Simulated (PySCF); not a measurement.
The aim was a calculation of H2Ge, charge -1, doublet, at the geometry of the source list (a state made from the parent by changing its charge; the spin is typed, not shown lowest) (in this run its highest filled SCF level lies above zero, so its values depend strongly on the basis, on diffuse functions most of all) with PySCF with TPSS/aug-cc-pVDZ.

Here is a job for PySCF.
```python
from pyscf import gto, scf, dft

mol = gto.Mole()
mol.atom = '''
    Ge    0.07330000   -0.00320000    0.77730000
    H    -0.04420000   -1.09820000   -0.39120000
    H    -0.02910000    1.10140000   -0.38620000
'''
mol.basis = 'aug-cc-pvdz'
mol.charge = -1
mol.spin = 1
mol.verbose = 4
mol.build()

mf = dft.UKS(mol)
mf.xc = ',tpss'
mf.kernel()
```

Output, abridged:

```
cycle= 29 E= -1992.61568755695  delta_E= -52.9  |g|= 2.07  |ddm|=  165

cycle= 30 E= -1940.01670060798  delta_E= 52.6  |g|= 7.32  |ddm|=  161

cycle= 31 E= -1939.41413220028  delta_E= 0.603  |g|= 7.29  |ddm|=  9.1

cycle= 32 E= -1939.35669723077  delta_E= 0.0574  |g|= 7.28  |ddm|= 7.91

cycle= 33 E= -1939.42484729678  delta_E= -0.0682  |g|= 7.28  |ddm|= 1.09

cycle= 34 E= -1938.51298432351  delta_E= 0.912  |g|= 7.29  |ddm|= 11.4

cycle= 35 E= -1938.49844090731  delta_E= 0.0145  |g|= 7.29  |ddm|= 1.03

cycle= 36 E= -1938.81552842754  delta_E= -0.317  |g|= 7.29  |ddm|= 7.24

cycle= 37 E= -1939.34948787476  delta_E= -0.534  |g|=  7.3  |ddm|= 9.82

cycle= 38 E= -1992.6173145037  delta_E= -53.3  |g|= 2.07  |ddm|=  169

cycle= 39 E= -1938.51825660672  delta_E= 54.1  |g|= 7.29  |ddm|=  175

cycle= 40 E= -1938.96504138952  delta_E= -0.447  |g|= 7.28  |ddm|= 8.72

cycle= 41 E= -1938.80710098305  delta_E= 0.158  |g|= 7.28  |ddm|=    7

cycle= 42 E= -1938.83097760594  delta_E= -0.0239  |g|= 7.28  |ddm|= 1.84

cycle= 43 E= -1938.85327497076  delta_E= -0.0223  |g|= 7.28  |ddm|= 2.27

cycle= 44 E= -1938.97565141746  delta_E= -0.122  |g|= 7.27  |ddm|= 3.92

cycle= 45 E= -1938.87751355441  delta_E= 0.0981  |g|= 7.28  |ddm|= 4.52

cycle= 46 E= -1938.87375323398  delta_E= 0.00376  |g|=  7.3  |ddm|=  1.5

cycle= 47 E= -1992.64479522062  delta_E= -53.8  |g|= 2.07  |ddm|=  173

cycle= 48 E= -1938.65041184941  delta_E=   54  |g|= 7.31  |ddm|=  170

cycle= 49 E= -1939.40040898545  delta_E= -0.75  |g|=  7.3  |ddm|= 10.1

cycle= 50 E= -1938.50020471122  delta_E=  0.9  |g|= 7.29  |ddm|= 12.1
SCF not converged.
SCF energy = -1938.50020471122 after 50 cycles  <S^2> = 0.75020799  2S+1 = 2.000208
```

Problem. Why isn't this the intended calculation, and what should change?

Solution. A comma was put ahead of the name, which keeps the correlation part alone. The run doesn't converge: `SCF not converged.`. Mend: 'tpss'.
```diff
 mf = dft.UKS(mol)
-mf.xc = ',tpss'
+mf.xc = 'tpss'
 mf.kernel()
```
The mended run converges to -2078.13030 Eh.
